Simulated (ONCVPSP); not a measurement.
# How hard is this Cf ONCV potential?

californium (Cf), optimised norm-conserving Vanderbilt (ONCV), made with ONCVPSP 4.0.1 (LDA (Perdew-Wang 92), scalar-relativistic). Core [Xe] 4f14 5d10, reference 5f9 6s2 6p6 6d1 7s2. Waves: 6s+7s: rc 2.25 bohr, ncon 5, nbas 9, qcut 6.6 1/bohr, 2 projectors; 6p: rc 1.55 bohr, ncon 4, nbas 7, qcut 4.3 1/bohr, 2 projectors, debl 0.6 Ha; 6d: rc 3.85 bohr, ncon 5, nbas 9, qcut 4.8 1/bohr, 2 projectors, debl 1 Ha; 5f: rc 1.60 bohr, ncon 3, nbas 8, qcut 12.2 1/bohr, 1 projector. Local part: polynomial inside 1.55 bohr (lpopt 3, dvloc0 3 Ha). Core correction: Teter function fitted to the true core (icmod 2), fcfact 0.65.

In the p channel the program set the typed energies aside and used -1.002, 0.250 Ha.

Question: For each optimised wave give the share of its norm inside rc, the residual kinetic energy above qcut (Ha) and the cutoffs (Ha) for errors of 10, 1, 0.1 and 0.01 mHa per electron.

Answer:

```csv
wave,norm inside rc,residual KE,10 mHa,1 mHa,0.1 mHa,0.01 mHa
6s,0.977,9.1e-07,11.7,15.1,17.6,19.6
7s,0.099,5.9e-07,9.2,13.5,16.7,19.1
6p,0.486,2.8e-02,19.4,52.3,62.1,82.8
p projector 2,0.085,9.3e-03,8.8,26.9,75.7,89.3
6d,0.743,8.6e-10,4.2,5.8,7.2,8.4
d projector 2,0.351,9.4e-08,5.0,6.7,8.2,9.5
5f,0.837,3.3e-08,44.4,52.4,59.0,64.2
```

The occupied waves need 52 Ha and 62 Ha for 1 and 0.1 mHa.

Run time: the ONCVPSP run behind this needed 5.9 s of wall time on one thread (processor not recorded).
